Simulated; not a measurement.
Results of a calculation; reference values are marked as such.
Lv I, 116 electrons, occupied as [Rn] 5f14 6d10 7s2 7p4 (a chosen configuration; the ground configuration is not known). Level of theory: scalar-relativistic Kohn-Sham, PBE, spin-unpolarised, spherical densities, point nucleus (a radial shooting solver on a logarithmic mesh with Libxc functionals).

Normalised radial functions P(r) = r R(r), r in bohr:

```
   r/bohr * 5f (the largest magnitude, 1.31, reaches the edge; | marks zero)
 0.001328                             *
 0.002146                             *
  0.00344                             *
  0.00556                             *
 0.008985                             *
  0.01452                             *
  0.02347                             *
  0.03792                             |*
  0.06129                             |   *
  0.09825                             |          *
   0.1588                             |                *
   0.2566                             |    *
   0.4147       *                     |
   0.6702  *                          |
    1.083                  *          |
     1.75                            *|
    2.806                             *
    4.535                             *
    7.329                             *
```

5f: eigenvalue -125.55 eV, 1 radial node at r = 0.283 bohr, <r> = 0.640 bohr, 90 % of the charge inside 0.955 bohr.

The calculation behind this took 0.3 s (wall time) on one thread of Arm Neoverse N1. The host was shared, so the time is rough.
